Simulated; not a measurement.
Species: Pu II. Configuration: [Rn] 5f4 6d1 7s2 (not the ground configuration). Method: scalar-relativistic Kohn-Sham, PBE, spin-polarised, spherical densities, finite nucleus; open shells are filled with parallel spins first (spin-orbit coupling, left out, can overturn this in heavy ions); Fermi nuclear charge, rms radius 5.7436 fm; computed with a radial shooting solver on a logarithmic mesh with Libxc functionals.

X-ray form factor f0, the Fourier transform of the density (f0(0) = 93):

| sin(theta)/lambda (1/angstrom) | f0 (electrons) |
|---|---|
| 0.05 | 91.541 |
| 0.1 | 87.892 |
| 0.15 | 83.368 |
| 0.2 | 78.763 |
| 0.25 | 74.335 |
| 0.3 | 70.166 |
| 0.4 | 62.761 |
| 0.5 | 56.583 |
| 0.6 | 51.354 |
| 0.8 | 42.870 |
| 1 | 36.375 |
| 1.25 | 30.137 |
| 1.5 | 25.176 |
| 2 | 18.212 |

Time and hardware: the calculation behind this took 0.4 s of wall time on one thread (processor not recorded).
